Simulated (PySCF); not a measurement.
LDA on At (astatine, neutral), [Xe] 4f14 5d10 6s2 6p4 6d1, one real determinant (an excited configuration). All numbers are calculated (PySCF 2.14, the spin-free X2C one-electron Hamiltonian (Gaussian nucleus), in aug-cc-pwCVTZ-DK3).

```
cycle= 1 E= -22857.324207945  delta_E= -0.0327  |g|= 0.249  |ddm|= 2.38
cycle= 2 E= -22857.3255345251  delta_E= -0.00133  |g|= 0.163  |ddm|= 0.457
cycle= 3 E= -22857.3267129435  delta_E= -0.00118  |g|= 0.0201  |ddm|= 0.167
cycle= 4 E= -22857.3267681589  delta_E= -5.52e-05  |g|= 0.00185  |ddm|= 0.0198
cycle= 5 E= -22857.3267693255  delta_E= -1.17e-06  |g|= 0.000163  |ddm|= 0.00389
cycle= 6 E= -22857.3267693374  delta_E= -1.19e-08  |g|= 7.78e-06  |ddm|= 0.000375
cycle= 7 E= -22857.3267693374  delta_E= -2.91e-11  |g|= 1.74e-06  |ddm|= 2.07e-05
converged SCF energy = -22857.3267693374  <S^2> = 3.7517485  2S+1 = 4.0008741
```

Highest occupied orbital energy: 0.201 eV; ⟨L²⟩ = 8.01; populations by l: s 12.00, p 28.00, d 31.00, f 14.00.

Can this result be used?

Not for this state. The calculation finished and met its thresholds. ⟨L²⟩ = 8.01 against 12 for a pure F term, so this real determinant mixes terms. Spin-orbit coupling is strong in this species (close to jj coupling), so the high-spin LS determinant is a model state, not a physical level. The outer electron is Rydberg-like, and this basis confines it to a smaller radius and binds it less than a complete one would. At LDA the highest occupied level has a positive energy, so only the finite basis holds that electron; for this excited configuration the basis is too tight for the outer shell.
